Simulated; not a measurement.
All-electron atom: Cf8+ in [Rn] 5f4 (the NIST ground configuration). All-electron calculation, Dirac Kohn-Sham, PBE, spin-unpolarised, spherical densities, finite nucleus; open shells fill j = l - 1/2 first; Fermi nuclear charge, rms radius 5.84 fm (estimated from 0.836 A^(1/3) + 0.57 fm). Program: a radial shooting solver on a logarithmic mesh with Libxc functionals.

Unscreened Slater integrals over Kohn-Sham orbitals (cm^-1). Large and small components are both included. Empty in this configuration: 5f7/2.

integral          value
F0(6p3/2,6p3/2)  136320
F2(6p3/2,6p3/2)   75399
F0(6p3/2,5f5/2)  156700
F2(6p3/2,5f5/2)   66989
G2(6p3/2,5f5/2)   34370
G4(6p3/2,5f5/2)   27473
F0(6p3/2,6p1/2)  143600
G2(6p3/2,6p1/2)   73651
F0(6p3/2,6s1/2)  147440
G1(6p3/2,6s1/2)   88276
F0(6p3/2,5f7/2)  156090
F2(6p3/2,5f7/2)   67604
G2(6p3/2,5f7/2)   35757
G4(6p3/2,5f7/2)   28393
F0(5f5/2,5f5/2)  206770
F2(5f5/2,5f5/2)  106130
F4(5f5/2,5f5/2)   70682
F0(5f5/2,6p1/2)  170780
G2(5f5/2,6p1/2)   50399
F0(5f5/2,6s1/2)  179040
G3(5f5/2,6s1/2)   50640
F0(5f5/2,5f7/2)  205070
F2(5f5/2,5f7/2)  105280
F4(5f5/2,5f7/2)   70101
G2(5f5/2,5f7/2)  105100
G4(5f5/2,5f7/2)   70002
G6(5f5/2,5f7/2)   51928
F0(6p1/2,6p1/2)  153030
F0(6p1/2,6s1/2)  158110
G1(6p1/2,6s1/2)  110000
F0(6p1/2,5f7/2)  169970
G4(6p1/2,5f7/2)   39401
F0(6s1/2,6s1/2)  163940
F0(6s1/2,5f7/2)  178090
G3(6s1/2,5f7/2)   51848
F0(5f7/2,5f7/2)  203430
F2(5f7/2,5f7/2)  104500
F4(5f7/2,5f7/2)   69587
F6(5f7/2,5f7/2)   51617

The calculation behind this took 0.18 s of wall time on one thread (processor not recorded).
